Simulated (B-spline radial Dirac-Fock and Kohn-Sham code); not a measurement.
# Rn⁶¹⁺: eigenvalues, ΔSCF and the reference

System: radon as Rn⁶¹⁺, configuration [Ar] 3d7.

The density-functional columns are spherical, spin-unpolarised Dirac-Kohn-Sham results without Breit or QED terms: −ε is minus the orbital energy of the initial state and ΔSCF the difference of two total energies. The reference in the last column comes from Dirac-Fock (average of configuration) total-energy differences with a finite nucleus, the Breit interaction including its frequency dependence, and self-energy and vacuum-polarisation corrections. All numbers are from a radial finite-basis atomic code, in eV; a selection of levels is shown. For the 1s level of heavy atoms much of the gap between ΔSCF and the reference is the Breit and QED part, -581.5 eV here; for other levels the error of the functional can be larger.

```csv
level,LDA −ε,LDA ΔSCF,Dirac-Fock
1s,102407.6,103147.3,102571.3
2s,21906.8,22081.9,22114.4
2p1/2,21273.8,21490.1,21418.5
2p3/2,18502.5,18684.8,18674.1
3s,8075.2,8148.5,8186.3
3p1/2,7805.8,7883.8,7888.3
3p3/2,7125.7,7196.8,7210.7
3d,6626.8,6707.8,6702.4
```

Values without a named source are computed, but for edge energies of neutral atoms, which are taken from tables.
